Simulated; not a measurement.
Reactions of GeH6O2Si, SMILES `O[SiH](O)[GeH3]`.

Isolated molecules relaxed with PBE0-D4/def2-TZVP; ΔE leaves out vibrations. CCSD(T)/CBS is the MP2 limit (def2-TZVPP, def2-QZVPP) plus CCSD(T) − MP2 in def2-TZVPP, frozen cores. This one scheme is used for every species. DFT in def2-TZVPP. For Ge outer-core shells are correlated without core-valence functions, which leaves a few kJ/mol of doubt a bond. Scalar relativity is left out up to krypton. One conformer a species, not always the lowest.

```
                                                                           reaction  CCSD(T)/CBS(def2) (kJ/mol)
              `O[SiH](O)[GeH3]` + `N[SiH](F)F` → `F[SiH](F)[NH][GeH3]` + `O[SiH2]O`                          -9
                                         `O[SiH](O)[GeH3]` + H₂ → GeH₄ + `O[SiH2]O`                           ?
                        `O[SiH](O)[GeH3]` + `O[SiH2]F` → `O[SiH](O)O[SiH2]F` + GeH₄                        -136
                         `O[SiH](O)[GeH3]` + `N=C=S` → `S=C=[N][GeH3]` + `O[SiH2]O`                         -48
                      `O[SiH](O)[GeH3]` + `S[SiH2]Cl` → `O[SiH](O)S[SiH2]Cl` + GeH₄                         -75
                                                `O[SiH](O)[GeH3]` → GeH₄ + `O[Si]O`                           ?
                    `O[SiH](O)[GeH3]` + `O[SiH2]S` → `O[SiH](S)[GeH3]` + `O[SiH2]O`                           ?
`O[SiH](O)[GeH3]` + `[SH][Al]([SH])[Cl]` → `O[SiH](S)[GeH3]` + `[OH][Al]([SH])[Cl]`                          15
               `O[SiH](O)[GeH3]` + `FCN[SiH3]` → `O[SiH](O)CF` + `[SiH3][NH][GeH3]`                         -24
                            `O[SiH](O)[GeH3]` + SiH₄ → `O[SiH]([SiH3])[GeH3]` + H₂O                         103
```

Task: Fill in the missing values. (Estimate.)

Result: the program gave: `O[SiH](O)[GeH3]` + H₂ → GeH₄ + `O[SiH2]O`: -17.5 kJ/mol; `O[SiH](O)[GeH3]` → GeH₄ + `O[Si]O`: +132.3 kJ/mol; `O[SiH](O)[GeH3]` + `O[SiH2]S` → `O[SiH](S)[GeH3]` + `O[SiH2]O`: -5.1 kJ/mol.

Largest T1 diagnostic: 0.019, for `N=C=S`.

Wall-clock times of runs on species here (2 to 12 atoms): PBE0-D4/def2-TZVPP single point (23 runs), 0.05 to 15 s each on 2 to 4 threads; PBE0-D4/def2-TZVP vibrational analysis (19 runs), 0.15 s to 2.4 min each on 2 to 4 threads, plus one NVIDIA H100 GPU for one of the runs. They ran on various AMD EPYC, Arm Neoverse and Intel Xeon processors (where recorded). Some hosts and some GPUs were shared with other jobs. The program was a development build.
